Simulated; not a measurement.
Single points on C13H30Si13⁺.

```yaml
crystal:
  periodic: [false, false, false]
  atoms:
    - {symbol: Si, position_ang: [-2.123487, -1.977203, -0.522057]}
    - {symbol: Si, position_ang: [-1.798861, 0.489052, -3.203472]}
    - {symbol: Si, position_ang: [-4.814024, 0.720745, -0.717366]}
    - {symbol: Si, position_ang: [-2.119418, 0.522498, 1.976315]}
    - {symbol: Si, position_ang: [-1.794465, 3.202064, -0.491908]}
    - {symbol: C, position_ang: [0.779934, -1.483843, -2.351735]}
    - {symbol: C, position_ang: [0.985711, -3.503193, -0.152738]}
    - {symbol: C, position_ang: [0.823011, -1.585918, 1.581372]}
    - {symbol: C, position_ang: [2.407409, -1.347864, -0.412327]}
    - {symbol: C, position_ang: [0.515994, 0.460049, -0.465208]}
    - {symbol: C, position_ang: [0.786166, 2.347194, 1.477222]}
    - {symbol: C, position_ang: [2.410263, 0.405067, 1.339651]}
    - {symbol: C, position_ang: [0.991661, 0.148967, 3.497435]}
    - {symbol: Si, position_ang: [-3.420838, -0.694241, -1.990118]}
    - {symbol: Si, position_ang: [-0.156579, -2.896368, -1.517961]}
    - {symbol: Si, position_ang: [-0.046177, -0.837963, -3.948553]}
    - {symbol: Si, position_ang: [-0.540740, -0.650025, 0.647186]}
    - {symbol: Si, position_ang: [-0.478745, 1.638370, -1.642533]}
    - {symbol: Si, position_ang: [-3.416471, 1.991975, 0.694680]}
    - {symbol: Si, position_ang: [-0.149400, 1.515713, 2.891726]}
    - {symbol: Si, position_ang: [-0.038378, 3.945009, 0.831802]}
    - {symbol: C, position_ang: [1.450420, -0.516255, -1.320028]}
    - {symbol: C, position_ang: [1.711059, -2.343693, 0.554202]}
    - {symbol: C, position_ang: [1.713964, -0.559785, 2.337140]}
    - {symbol: C, position_ang: [3.291180, -0.404715, 0.395505]}
    - {symbol: C, position_ang: [1.453399, 1.313873, 0.509106]}
    - {symbol: H, position_ang: [-2.814347, -2.898804, 0.431155]}
    - {symbol: H, position_ang: [-2.407211, 1.451191, -4.171891]}
    - {symbol: H, position_ang: [-5.742980, -0.107236, 0.112559]}
    - {symbol: H, position_ang: [-5.598136, 1.620941, -1.616762]}
    - {symbol: H, position_ang: [-2.810311, -0.429103, 2.899554]}
    - {symbol: H, position_ang: [-2.402817, 4.170939, -1.453588]}
    - {symbol: H, position_ang: [1.632343, -2.051256, -2.787965]}
    - {symbol: H, position_ang: [0.467884, -4.146536, 0.579771]}
    - {symbol: H, position_ang: [1.733228, -4.151471, -0.648159]}
    - {symbol: H, position_ang: [0.403253, -2.307987, 2.304516]}
    - {symbol: H, position_ang: [3.047332, -1.939898, -1.091802]}
    - {symbol: H, position_ang: [1.640207, 2.782342, 2.043009]}
    - {symbol: H, position_ang: [3.052256, 1.083820, 1.930271]}
    - {symbol: H, position_ang: [0.473701, -0.582347, 4.142028]}
    - {symbol: H, position_ang: [1.741042, 0.643530, 4.144216]}
    - {symbol: H, position_ang: [-4.224454, -1.645233, -2.823310]}
    - {symbol: H, position_ang: [-0.577194, -3.958881, -2.483008]}
    - {symbol: H, position_ang: [-0.390054, -2.031690, -4.778729]}
    - {symbol: H, position_ang: [0.916799, 0.034609, -4.689683]}
    - {symbol: H, position_ang: [0.564800, 2.402553, -2.408812]}
    - {symbol: H, position_ang: [-4.217190, 2.826974, 1.646530]}
    - {symbol: H, position_ang: [-0.566714, 2.482024, 3.954392]}
    - {symbol: H, position_ang: [-0.378898, 4.776433, 2.025624]}
    - {symbol: H, position_ang: [0.924374, 4.684045, -0.042790]}
    - {symbol: H, position_ang: [2.107322, 0.162160, -1.902061]}
    - {symbol: H, position_ang: [2.525521, -2.796675, 1.153438]}
    - {symbol: H, position_ang: [2.528186, -1.160102, 2.789121]}
    - {symbol: H, position_ang: [4.039752, -0.978130, 0.968013]}
    - {symbol: H, position_ang: [3.847575, 0.268201, -0.278683]}
    - {symbol: H, position_ang: [2.110141, 1.894470, -0.170691]}
basis:
  gaussian: {orbitals: def2-SVP, fitting: {mean_field: def2-universal-jkfit}, initial_orbitals: start.molden}
total_charge: 1
magnetization: {spin_polarized: true, initial_magnetization: 1}
hamiltonian: {xc: pbe0, dispersion: d4}
scf: {omitted_lower_state_checks: [starts]}
output: {orbitals: {seedname: orbitals}}
```

The file start.molden holds the orbitals of an earlier run on this structure, at another level or in another basis.

```sh
$ dft run in.yaml --threads 2 --pin off --events-out ev --progress --plain --max-ram 32768MiB --backend cuda --devices 0, --max-vram 18GiB
```

Shortened log:

```
Functional definition: PBE0
3179 factors; integrals over basis functions are off by at most 3.2e-1 eV
mean field evaluation 1: about -116276.6732 eV, gradient 6.3e0 eV
mean field evaluation 2: about -116276.8594 eV, gradient 2.1e-1 eV
mean field evaluation 4: about -116276.8445 eV, gradient 2.8e-3 eV
mean field -116276.84453287 eV, -4273.0952213070 hartree, gradient 2.6e-5 eV, S^2 0.756374; 0 other end points of the search recorded, 0 dependent functions left out
reference -116276.84459179 eV, -4273.0952234724 hartree; 145, 144 occupied and 421, 422 virtual orbitals, 3179 factors
Total energy: -116280.28484214 eV, -4273.2216503408 hartree
Checks for a lower state left out: starts
```

Hardware: 2 threads of AMD EPYC 7R13 on a shared host and a share (18 GiB) of an NVIDIA H100 80GB HBM3. Wall time 7.5 s, peak host memory 1.2 GiB.

The first input with `hamiltonian: {xc: pbe, dispersion: d4}` (abridged; 7.5 s):

```
Functional definition: PBE
mean field -116263.87642454 eV, -4272.6186521158 hartree, gradient 2.1e-5 eV, S^2 0.752329
Total energy: -116267.71931068 eV, -4272.7598755769 hartree
Checks for a lower state left out: starts
```

Geometry: r2SCAN-D4/def2-SVP.

Single mean-field runs in def2-SVP are fitted with def2-universal-jkfit.
